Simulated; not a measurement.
A set of 12 reactions (group exchange), with CCSD(T)/CBS values in kJ/mol:

| reaction | ΔE |
| --- | --- |
| `[F][Ga]([F])[SeH]` + `O=CC[SiH3]` → `O=CC([SiH3])[SeH]` + `[F][GaH][F]` | 135.1 |
| `N[SiH](O)BO` + `CCNC` → `C[SiH](O)BO` + `CNCN` | 85.3 |
| `[CH3][AlH][CH2]S` + `BOC(C)C` → `B[O][AlH][CH2]S` + `CC(C)C` | -145.3 |
| `C#[C][Ge]([Cl])([Cl])[Cl]` + `[CH3][SnH2][Cl]` → `C#[C][SnH]([CH3])[Cl]` + `[Cl][GeH]([Cl])[Cl]` | -12.3 |
| `[AlH2][SiH]([SiH3])[SiH3]` + `[F][GeH2][SiH3]` → `[F][GeH]([AlH2])[SiH3]` + `[SiH3][SiH2][SiH3]` | -4.9 |
| `CO[SiH](F)[SeH]` + `CCO` → `CO[SiH2]F` + `CC(O)[SeH]` | 107.4 |
| `[CH3][Ge]([NH2])([F])[F]` + `C#COC(C)O` → `[CH3][Ge]([NH2])([OH])[F]` + `C#COC(C)F` | 40.8 |
| `COB(Cl)OC` + SiH₄ → `COB([SiH3])Cl` + CH₃OH | 142.9 |
| `[SiH3][In]([Cl])[Cl]` + `C=CI` → `[SiH3]/C=C/I` + `[Cl][InH][Cl]` | 40.1 |
| `[SiH3]I` + `[CH3][SbH][SiH3]` → `[SiH3][SbH][SiH3]` + `CI` | 62.1 |
| `C[SiH2]BO` + `O=[CH][GeH2][Cl]` → `[CH3][GeH]([Cl])[CH]=O` + `OB[SiH3]` | -6.4 |
| `CC#CS[SiH3]` + `SBCl` → `CC#CB(S)Cl` + `[SiH3]S` | -88.0 |

Gas-phase electronic energies from the program, PBE0-D4/def2-TZVP geometries. CBS: MP2 limit from def2 TZ/QZ plus the TZ coupled-cluster correction, frozen cores. This one scheme is used for every species. DFT in def2-TZVPP. B3LYP here is the variant with VWN-RPA as its local correlation; programs differ in this. Elements past krypton have def2 core potentials. For Ga, Ge, I, In, Sb, Se, Sn outer-core shells are correlated without core-valence functions, which leaves a few kJ/mol of doubt a bond. Scalar relativity is left out up to krypton. Each species was taken in one conformer, which may not be the lowest. Close contacts that the SMILES don't draw, and that count in the energies: S···Al 2.50 Å in `[CH3][AlH][CH2]S`.

Give the mean, mean absolute and largest difference (level minus CCSD(T)/CBS, kJ/mol) for: PBE-D4, r2SCAN-D4, PBE0-D4, B3LYP-D4, ωB97M-V, B2PLYP, PBE, MP2/def2-TZVPP, CCSD/def2-TZVPP, HF/def2-QZVPP, MP2/def2-QZVPP, SCS-MP2/def2-QZVPP, HF/CBS(def2), CCSD/CBS(def2). (Best estimate.)

The calculation gave: 
```
             level  mean  mean absolute  largest
            PBE-D4   0.4            7.4     22.0
         r2SCAN-D4   2.0            3.5     12.6
           PBE0-D4   1.6            4.8     12.7
          B3LYP-D4   0.3            2.3      5.8
           ωB97M-V   1.3            2.7      7.4
            B2PLYP   0.9            2.1      5.9
               PBE   0.7            6.7     21.8
    MP2/def2-TZVPP   0.5            3.6      8.1
   CCSD/def2-TZVPP   0.5            2.7      7.2
     HF/def2-QZVPP   2.7            9.4     26.2
    MP2/def2-QZVPP   0.4            3.0     -6.0
SCS-MP2/def2-QZVPP   0.0            3.2     -8.9
      HF/CBS(def2)   2.7            9.5     26.0
    CCSD/CBS(def2)   0.3            2.0     -6.4
```

The largest T1 diagnostic in the set is 0.015, for `[F][GaH][F]` (customary mark 0.02).

CCSD(T)/CBS is a level of theory with its own doubt, and the functionals carry their triple-zeta basis error, so these figures describe this set and don't rank the functionals.

Wall-clock times of runs on species here (4 to 14 atoms): PBE-D4/def2-TZVPP single point (48 runs), 0.6 to 5.5 s each on 2 to 4 threads; B3LYP-D4/def2-TZVPP single point (48 runs), 0.65 to 15 s each on 2 to 4 threads; B97M-V/def2-TZVPP single point (35 runs), 2 to 22 s each on 2 to 4 threads; MP2/def2-QZVPP single point (42 runs), 5.5 to 34 s each on 2 to 4 threads, plus one NVIDIA H100 GPU for one of the runs; CCSD(T)/def2-QZVPP single point (6 runs), 12 s to 5.5 min each on 2 to 4 threads, plus one NVIDIA H100 GPU for one of the runs; PBE0-D4/def2-TZVP vibrational analysis (35 runs), 9 s to 6.3 min each on 2 to 4 threads, plus one NVIDIA H100 GPU for one of the runs. They ran on various AMD EPYC, Arm Neoverse and Intel Xeon processors (where recorded). Some hosts and some GPUs were shared with other jobs. The program was a development build.
